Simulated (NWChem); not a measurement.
System: CH5AlF2S; SMILES of its parts S.[Al]([CH3])([F])[F]

Here is an NWChem input.

```
start job
memory heap 200 mb stack 900 mb global 1100 mb
geometry units angstroms noautosym nocenter noautoz
  Al     0.014541     0.644600     0.089484
  F      1.091566     0.577358    -1.216933
  F      0.795822     0.640620     1.593074
  C     -1.758663     1.416018    -0.114628
  H     -2.426073     1.129367     0.724154
  H     -2.237608     1.089961    -1.060914
  H     -1.711145     2.525102    -0.134115
  S     -0.266615    -1.932476     0.117152
  H      0.776438    -1.937149    -0.763631
  H      0.571865    -1.894768     1.193890
end
basis spherical
  Al library 6-31g*
  F library 6-31g*
  C library 6-31g*
  H library 6-31g*
  S library 6-31g*
end
dft
  xc hfexch
  iterations 150
  mulliken
end
task dft energy
esp
  recalculate
  probe 0.07
  range 0.3
  factor 1.0
  spacing 0.02
end
task esp
```

Parts of the log:

```
             Northwest Computational Chemistry Package (NWChem) 7.3.0
             --------------------------------------------------------

                             Geometry "geometry" -> ""
                             -------------------------

 Output coordinates in angstroms (scale by  1.889725989 to convert to a.u.)

  No.       Tag          Charge          X              Y              Z
 ---- ---------------- ---------- -------------- -------------- --------------
    1 Al                  13.0000     0.01454100     0.64460000     0.08948400
    2 F                    9.0000     1.09156600     0.57735800    -1.21693300
    3 F                    9.0000     0.79582200     0.64062000     1.59307400
    4 C                    6.0000    -1.75866300     1.41601800    -0.11462800
    5 H                    1.0000    -2.42607300     1.12936700     0.72415400
    6 H                    1.0000    -2.23760800     1.08996100    -1.06091400
    7 H                    1.0000    -1.71114500     2.52510200    -0.13411500
    8 S                   16.0000    -0.26661500    -1.93247600     0.11715200
    9 H                    1.0000     0.77643800    -1.93714900    -0.76363100
   10 H                    1.0000     0.57186500    -1.89476800     1.19389000

 Effective nuclear repulsion energy (a.u.)     289.9192514991

  xc_inp: hfexch multiplicative factor not found.

                                 NWChem DFT Module
                                 -----------------

 Summary of "ao basis" -> "ao basis" (spherical)
 ------------------------------------------------------------------------------
       Tag                 Description            Shells   Functions and Types
 ---------------- ------------------------------  ------  ---------------------
 Al                          6-31g*                  8       18   4s3p1d
 F                           6-31g*                  6       14   3s2p1d
 C                           6-31g*                  6       14   3s2p1d
 H                           6-31g*                  2        2   2s
 S                           6-31g*                  8       18   4s3p1d

            General Information
            -------------------
          SCF calculation type: DFT
          Wavefunction type:  closed shell.
          No. of atoms     :    10
          No. of electrons :    58
           Alpha electrons :    29
            Beta electrons :    29
          Charge           :     0
          Spin multiplicity:     1
          Use of symmetry is: off; symmetry adaption is: off
          Maximum number of iterations: 150
          AO basis - number of functions:    88
                     number of shells:    44
          Convergence on energy requested:  1.00D-06
          Convergence on density requested:  1.00D-05
          Convergence on gradient requested:  5.00D-04

              XC Information
              --------------
                     Hartree-Fock (Exact) Exchange  1.000

      Superposition of Atomic Density Guess
      -------------------------------------

 Sum of atomic energies:        -878.21041254

      Non-variational initial energy
      ------------------------------

 Total energy =    -879.243749
 1-e energy   =   -1794.749439
 2-e energy   =     625.586439
 HOMO         =      -0.341893
 LUMO         =       0.015088

     ---------------------------------------------
      Total Density - Mulliken Population Analysis
     ---------------------------------------------

    Atom       Charge   Shell Charges
 -----------   ------   -------------------------------------------------------
    1 Al  13    11.55   2.00  2.00  5.97  0.61  0.56  0.12  0.11  0.17
    2 F    9     9.73   2.00  0.96  3.53  1.02  2.23  0.00
    3 F    9     9.73   2.00  0.96  3.53  1.02  2.23  0.00
    4 C    6     7.04   2.00  0.72  2.09  0.73  1.49  0.02
    5 H    1     0.74   0.45  0.29
    6 H    1     0.74   0.45  0.29
    7 H    1     0.74   0.45  0.29
    8 S   16    16.30   2.00  2.00  5.98  1.30  2.98  0.57  1.44  0.04
    9 H    1     0.71   0.39  0.33
   10 H    1     0.71   0.39  0.33

   convergence    iter        energy       DeltaE   RMS-Dens  Diis-err
 ---------------- ----- ----------------- --------- --------- ---------
 d= 0,ls=0.0,diis     1   -879.1197807532 -1.17D+03  8.73D-03  9.32D-01
 d= 0,ls=0.0,diis     2   -879.2057499256 -8.60D-02  2.73D-03  3.35D-01
 d= 0,ls=0.0,diis     3   -879.2320488527 -2.63D-02  1.07D-03  4.28D-03
 d= 0,ls=0.0,diis     4   -879.2332406072 -1.19D-03  2.44D-04  2.29D-04
 d= 0,ls=0.0,diis     5   -879.2333043079 -6.37D-05  8.04D-05  2.13D-05
  Resetting Diis
 d= 0,ls=0.0,diis     6   -879.2333104231 -6.12D-06  2.26D-05  1.61D-06
 d= 0,ls=0.0,diis     7   -879.2333108983 -4.75D-07  4.12D-06  7.50D-08

         Total DFT energy =     -879.233310898298
      One electron energy =    -1799.133246221120
           Coulomb energy =      700.478681945279
    Exchange-Corr. energy =      -70.497998121605
 Nuclear repulsion energy =      289.919251499147

 Numeric. integr. density =        0.000000000000

                       DFT Final Molecular Orbital Analysis
                       ------------------------------------

 Vector   27  Occ=2.000000D+00  E=-5.328084D-01
              MO Center= -1.6D+00,  1.3D+00, -9.8D-02, r^2= 3.0D+00
   Bfn.  Coefficient  Atom+Function         Bfn.  Coefficient  Atom+Function
  ----- ------------  ---------------      ----- ------------  ---------------
    50      0.360046   4 C  py               65      0.251790   7 H  s
    54      0.215758   4 C  py               66      0.216629   7 H  s
    73     -0.190112   8 S  px               49      0.157695   4 C  px
    61     -0.125667   5 H  s                63     -0.126198   6 H  s
    62     -0.105878   5 H  s                64     -0.106348   6 H  s

 Vector   28  Occ=2.000000D+00  E=-4.750554D-01
              MO Center= -4.0D-01, -1.1D+00,  8.4D-02, r^2= 3.8D+00
   Bfn.  Coefficient  Atom+Function         Bfn.  Coefficient  Atom+Function
  ----- ------------  ---------------      ----- ------------  ---------------
    74      0.567148   8 S  py               78      0.333242   8 S  py
    70     -0.212463   8 S  py               49      0.183720   4 C  px
     7     -0.136768   1 Al px               53      0.126353   4 C  px
     6      0.119399   1 Al s                21      0.110714   2 F  px
    73      0.095999   8 S  px               35      0.095222   3 F  px

 Vector   29  Occ=2.000000D+00  E=-4.226188D-01
              MO Center= -1.1D+00,  6.0D-01, -2.8D-02, r^2= 3.5D+00
   Bfn.  Coefficient  Atom+Function         Bfn.  Coefficient  Atom+Function
  ----- ------------  ---------------      ----- ------------  ---------------
    49      0.353952   4 C  px               74     -0.338731   8 S  py
    53      0.254172   4 C  px                7     -0.212626   1 Al px
    78     -0.207008   8 S  py                6      0.185908   1 Al s
    50     -0.174442   4 C  py               54     -0.128846   4 C  py
    70      0.125870   8 S  py                8      0.124652   1 Al py

 Vector   30  Occ=0.000000D+00  E= 1.159619D-01
              MO Center= -1.2D-01, -1.9D+00,  1.3D-01, r^2= 3.1D+00
   Bfn.  Coefficient  Atom+Function         Bfn.  Coefficient  Atom+Function
  ----- ------------  ---------------      ----- ------------  ---------------
    79      1.091159   8 S  pz               86      0.995784   9 H  s
    88     -0.997984  10 H  s                75      0.348985   8 S  pz
    85      0.167135   9 H  s                87     -0.167336  10 H  s
    71     -0.133655   8 S  pz               83      0.124810   8 S  d  1
    13      0.113869   1 Al pz               77     -0.113004   8 S  px

 Vector   31  Occ=0.000000D+00  E= 1.307061D-01
              MO Center=  3.0D-02, -1.3D+00,  1.3D-01, r^2= 5.3D+00
   Bfn.  Coefficient  Atom+Function         Bfn.  Coefficient  Atom+Function
  ----- ------------  ---------------      ----- ------------  ---------------
    76      1.413568   8 S  s                10     -1.188325   1 Al s
    86     -0.919441   9 H  s                88     -0.916920  10 H  s
    77      0.841766   8 S  px               12      0.561105   1 Al py
    52      0.465498   4 C  s                 6      0.335918   1 Al s
    78      0.336227   8 S  py               72      0.285678   8 S  s

 Vector   32  Occ=0.000000D+00  E= 1.417912D-01
              MO Center=  3.5D-01,  2.0D+00,  9.4D-02, r^2= 4.5D+00
   Bfn.  Coefficient  Atom+Function         Bfn.  Coefficient  Atom+Function
  ----- ------------  ---------------      ----- ------------  ---------------
    12      1.009826   1 Al py               10      0.782413   1 Al s
    52     -0.626601   4 C  s                76      0.440762   8 S  s
    24     -0.186813   2 F  s                38     -0.186812   3 F  s
    11      0.176734   1 Al px               62      0.174229   5 H  s
    64      0.174069   6 H  s                26     -0.123633   2 F  py

     ---------------------------------------------
      Total Density - Mulliken Population Analysis
     ---------------------------------------------

    Atom       Charge   Shell Charges
 -----------   ------   -------------------------------------------------------
    1 Al  13    11.61   2.00  2.00  5.98  0.52  0.77 -0.01  0.08  0.27
    2 F    9     9.61   2.00  0.91  3.29  1.06  2.34  0.01
    3 F    9     9.61   2.00  0.91  3.29  1.06  2.34  0.01
    4 C    6     6.82   2.00  0.63  2.03  0.74  1.40  0.03
    5 H    1     0.82   0.51  0.32
    6 H    1     0.82   0.51  0.32
    7 H    1     0.82   0.51  0.31
    8 S   16    16.26   2.00  2.00  5.98  1.30  3.06  0.61  1.24  0.07
    9 H    1     0.81   0.47  0.34
   10 H    1     0.81   0.47  0.34

     -------------------------------------------
      Total Density - Lowdin Population Analysis
     -------------------------------------------

    Atom       Charge   Shell Charges
 -----------   ------   -------------------------------------------------------
    1 Al  13    12.38   2.00  1.97  5.89  0.43  0.94  0.21  0.40  0.55
    2 F    9     9.37   1.99  0.92  3.19  0.86  2.40  0.01
    3 F    9     9.37   1.99  0.92  3.19  0.86  2.40  0.01
    4 C    6     6.62   1.99  0.55  1.85  0.49  1.70  0.05
    5 H    1     0.85   0.48  0.37
    6 H    1     0.85   0.48  0.37
    7 H    1     0.85   0.48  0.37
    8 S   16    16.01   2.00  1.99  5.90  1.07  2.77  0.58  1.62  0.07
    9 H    1     0.84   0.46  0.38
   10 H    1     0.84   0.46  0.38

     Multipole analysis of the density
     ---------------------------------

     L   x y z        total         alpha         beta         nuclear
     -   - - -        -----         -----         ----         -------
     0   0 0 0     -0.000000    -29.000000    -29.000000     58.000000

     1   1 0 0     -0.438061      2.302635      2.302635     -5.043331
     1   0 1 0     -1.105496      1.497031      1.497031     -4.099558
     1   0 0 1     -0.021898     -5.391574     -5.391574     10.761251

     2   2 0 0    -34.211834   -107.939013   -107.939013    181.666192
     2   1 1 0     -2.344871     13.831726     13.831726    -30.008323
     2   1 0 1      0.046764     -1.972955     -1.972955      3.992675
     2   0 2 0    -28.565357   -192.942347   -192.942347    357.319338
     2   0 1 1     -0.604208      4.063233      4.063233     -8.730674
     2   0 0 2    -34.948771    -89.338936    -89.338936    143.729101

                     NWChem Electrostatic Potential Fit Module
                     -----------------------------------------

 Atom parameters

 Number of atoms is                                   10
 Number of basis functions is                         88

 Grid parameters

 Maximum number of grid points is                  43801
 Number of grid points is                          43800
 Grid range                                     0.300000 nm
 Grid spacing                                   0.020000 nm
 Probe radius                                   0.070000 nm
 Atom radius factor                             1.000000

 Atomic radii

    1    0.100000
    6    0.147000
    9    0.128000
   13    0.195000
   16    0.174000
 FASTESP  F
  using M.O. file = ./job.movecs

    Atom              Coordinates                           Charge

                                                  ESP

    1 Al    0.001454    0.064460    0.008948    1.275432
    2 F     0.109157    0.057736   -0.121693   -0.565759
    3 F     0.079582    0.064062    0.159307   -0.566074
    4 C    -0.175866    0.141602   -0.011463   -0.718912
    5 H    -0.242607    0.112937    0.072415    0.124153
    6 H    -0.223761    0.108996   -0.106091    0.123685
    7 H    -0.171115    0.252510   -0.013412    0.134922
    8 S    -0.026662   -0.193248    0.011715   -0.231438
    9 H     0.077644   -0.193715   -0.076363    0.212291
   10 H     0.057187   -0.189477    0.119389    0.211699
                                            ------------
                                                0.000000

 Dipole moment                                  1.286553

 Quadrupole moment Qxx                         -8.205796
                   Qyy                         18.795212
                   Qzz                        -10.589416

 RMS deviation kJ/mol                           0.059563

 RRMS %                                        20.751266
```

Level: Hartree-Fock/6-31G* (spherical d). Geometry: optimised at PBE-D3(BJ)/def2-SVP.
